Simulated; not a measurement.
Reaction: BNH4 (SMILES BN) → BNH4 (parent SMILES BN, triplet)
Each species at its own B3LYP-D3(BJ)/def2-TZVP minimum.

Quantity: adiabatic triplet-singlet gap (0 K, harmonic B3LYP-D3(BJ) zero-point energies), in kcal/mol. UHF or UKS for unpaired electrons; spin-orbit terms are left out. CBS(X,Y): correlation extrapolated as X^-3, Hartree-Fock from the larger set. A bracket is a step between two methods taken in the basis named. The functionals are non-relativistic, so their misses hold any scalar relativity. '+ core + X2C': CCSD(T) terms for core correlation (cc-pwCVTZ) and scalar relativity (cc-pVTZ-DK). The T1 diagnostic of H4BN (parent SMILES BN, triplet) reaches 0.049 in the sets run. The spin of H4BN (parent SMILES BN, triplet) was assumed, and the state is the lowest solution found for it.

CCSD(T)/CBS(cc-pVTZ,cc-pVQZ) + [CCSDT(Q) - CCSD(T)]/cc-pVTZ + core + X2C gives 100.4 kcal/mol.

Question: What does PBE/def2-TZVPD give here, and how do the other levels compare?

Answer: PBE gives 86.1 kcal/mol, 14.3 kcal/mol below it. Differences of the others: r2SCAN/def2-TZVPD -15.0; B3LYP/def2-TZVPD -7.2; PBE0/def2-TZVPD -9.8; CCSD(T)/CBS(cc-pVTZ,cc-pVQZ) + core + X2C 0.5 kcal/mol. Nearer than PBE: B3LYP/def2-TZVPD, PBE0/def2-TZVPD, CCSD(T)/CBS(cc-pVTZ,cc-pVQZ) + core + X2C.
